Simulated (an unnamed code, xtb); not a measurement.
Bond length: GFN2-xTB against PBE0 for 6 species with C–Si bonds (Å; each level at its own relaxed geometries; xtb for GFN2-xTB; the unnamed code for the rest; where no basis is named, def2-TZVP; DFT functionals carry a dispersion term only where D3 is named).

```
species                                            quantity  GFN2-xTB
-------------------------------------------  --------------  --------
CH4F2Si (SMILES C[SiH](F)F), singlet         mean C–Si bond     1.882
Si(Me)Cl3 (SMILES C[Si](Cl)(Cl)Cl), singlet  mean C–Si bond     1.900
C2H7ClSi (SMILES CC[SiH2]Cl), singlet        mean C–Si bond     1.904
SiF2(CH3)2, singlet                          mean C–Si bond     1.885
silole (SMILES C1=C[SiH2]C=C1), singlet      mean C–Si bond     1.887
CH6F2Si2 (SMILES F[SiH](F)C[SiH3]), singlet  mean C–Si bond     1.896
```

Task: Predict the sign and size of the difference between GFN2-xTB and PBE0 for these rows.

Result: Over these rows GFN2-xTB lies above PBE0 in 6 and below it in 0. Mean signed difference +0.039 Å (median +0.039), mean absolute 0.039 Å. Range: +0.023 (silole (SMILES C1=C[SiH2]C=C1), singlet) to +0.058 (Si(Me)Cl3 (SMILES C[Si](Cl)(Cl)Cl), singlet); nearest: silole (SMILES C1=C[SiH2]C=C1), singlet.

| species | quantity | GFN2-xTB | PBE | PBE0 | GFN2-xTB − PBE0 |
|---|---|---|---|---|---|
| silole (SMILES C1=C[SiH2]C=C1), singlet | mean C–Si bond | 1.887 | 1.873 | 1.863 | +0.023 |
| CH6F2Si2 (SMILES F[SiH](F)C[SiH3]), singlet | mean C–Si bond | 1.896 | 1.873 | 1.860 | +0.035 |
| C2H7ClSi (SMILES CC[SiH2]Cl), singlet | mean C–Si bond | 1.904 | 1.877 | 1.865 | +0.039 |
| SiF2(CH3)2, singlet | mean C–Si bond | 1.885 | 1.857 | 1.845 | +0.039 |
| CH4F2Si (SMILES C[SiH](F)F), singlet | mean C–Si bond | 1.882 | 1.852 | 1.840 | +0.042 |
| Si(Me)Cl3 (SMILES C[Si](Cl)(Cl)Cl), singlet | mean C–Si bond | 1.900 | 1.855 | 1.842 | +0.058 |

PBE0 is itself an approximate functional, so these are differences between two approximations. How the rows were picked: each rests on the lowest structure that PBE0 found for a species, here main-group singlets alone whose bonds of this kind lie within 0.06 Å of each other, and only if it has the bonds drawn (isomer and cluster sets apart). 13 such values of this class stand on points that pass the checks (modes over 15 cm⁻¹, clear bonding, no singlet with degenerate open orbitals and, where defined, T1 under 0.022 for singlets or 0.03 for open shells and <S²> within 0.1 of the pure value); species with a large T1 in CCSD(T) are not taken. For 12 of them GFN2-xTB reaches like points (same bonds, angles within 12°, torsions within 30°, angle sums at three-coordinate atoms within 8°) that pass too; the other 1 are left out, so the spread may be understated. These 6, one a species, are a random draw from those not tabulated elsewhere. Differences are taken before rounding.
